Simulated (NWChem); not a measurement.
Molecule: AlH2OCl2F; SMILES of its parts O.[F][Al]([Cl])[Cl]

```xyz
7

Al    -0.1943    -0.0478     0.1951
F     -1.5519    -0.0192     1.1735
Cl     0.9595     1.7238     0.1168
Cl     0.7785    -1.8904    -0.0349
O     -1.2367     0.2731    -1.4310
H     -0.9864     1.1109    -1.8506
H     -2.1747     0.3316    -1.1901
```
Atoms are numbered in this order, from 1.

Computed with NWChem. Structure relaxed at the PBE0/def2-SVP level. Ions are spin-unrestricted doublets at the neutral geometry; other ion states weren't tried.

Task: Estimate the computed values for B3LYP/def2-SVPD. Quantities: vertical ionisation energy, ΔSCF (eV); −ε(HOMO) (eV).

Result: 
| Property | Result |
|---|---|
| vertical ionisation energy, ΔSCF (eV) | 11.10 |
| −ε(HOMO) (eV) | 8.69 |
